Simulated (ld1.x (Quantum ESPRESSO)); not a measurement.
## Pseudopotential generation for gold: PAW, LDA (PZ), scalar-relativistic.

Input for ld1.x (Quantum ESPRESSO) 7.5:

```
&input
   title='Au', zed=79., rel=1, dft='PZ', iswitch=3,
   config='[Xe] 4f14 5d10 5f-2 6s1 6p0',
   nld=4, rlderiv=2.85, eminld=-6.0, emaxld=5.0, deld=0.02
 /
 &inputp
   pseudotype=3, lpaw=.true., tm=.true., lloc=-2, rcloc=1.85,
   nlcc=.false.,
   which_augfun='PSQ', rmatch_augfun_nc=.true.,
   file_pseudopw='Au.UPF', file_wfcaegen='ae.wfc', file_wfcncgen='nc.wfc', file_beta='beta', file_chi='chi', file_wfcusgen='us.wfc'
 /
8
6S  1  0   1.00   0.00  2.15  2.35  0.0
6S  1  0   0.00   0.55  2.15  2.35  0.0
5P  2  1   6.00   0.00  1.40  1.70  0.0
6P  3  1   0.00   0.00  1.40  1.70  0.0
5D  3  2  10.00   0.00  2.05  2.60  0.0
5D  3  2   0.00   0.25  2.05  2.60  0.0
5F  4  3  -2.00   0.30  1.90  2.05  0.0
5F  4  3  -2.00   1.35  1.90  2.05  0.0
 &test
   configts(1)='5p6 5d10 6s1 6p0'
 /
```

Command:

```bash
ld1.x < Au.in > Au.out
```

The program printed (shortened: banner, matrices, multipoles, cross overlaps and the repeated all-electron block are left out):

```
[... start of the log left out ...]
     ------------------------ End of All-electron run ------------------------

     --------------------- Generating PAW atomic setup --------------------

      Generating local potential from pseudized AE potential:
      Matching radius rcloc =   1.8500
      Enforcing V''(0)=0 (lloc=-2)

      Local pseudo, rcloc= 1.832 Estimated cut-off energy=     9.78 Ry

      Computing core charge for PAW:

       r > 0.77 : true rho core
       r < 0.77 : rho core = a sin(br)/r    a=  44.37  b=   3.39

      Integrated core pseudo-charge :  14.37
      Wfc-us  6S rcutus= 2.353  Estimated cut-off energy=     8.07 Ry
      Wfc-us  6S rcutus= 2.353  Estimated cut-off energy=     9.74 Ry
      Wfc-us  5P rcutus= 1.700  Estimated cut-off energy=    29.77 Ry
      Wfc-us  6P rcutus= 1.700  Estimated cut-off energy=    54.69 Ry
      Wfc-us  5D rcutus= 2.600  Estimated cut-off energy=    17.63 Ry
      Wfc-us  5D rcutus= 2.600  Estimated cut-off energy=    30.29 Ry
      Wfc-us  5F rcutus= 2.025  Estimated cut-off energy=    34.41 Ry
      Wfc-us  5F rcutus= 2.025  Estimated cut-off energy=    35.42 Ry

     Required augmentation: PSQ   radius:    2.600000

     Q pseudized with Bessel functions
     Expected ecutrho=     266.9946 due to l1=  1   l2=  3

 %%%%%%%%%%%%%%%%%%%%%%%%%%%%%%%%%%%%%%%%%%%%%%%%%%%%%%%%%%%%%%%%%%%%%%%%%%%%%%
     Error in routine new_paw_hamiltonian (1):
     negative rho
 %%%%%%%%%%%%%%%%%%%%%%%%%%%%%%%%%%%%%%%%%%%%%%%%%%%%%%%%%%%%%%%%%%%%%%%%%%%%%%

     stopping ...
```

The run stopped because the spherical valence density built from the smooth waves and the augmentation charge turned negative at some radius.

The run took about 0.88 s on one core of a shared server CPU.
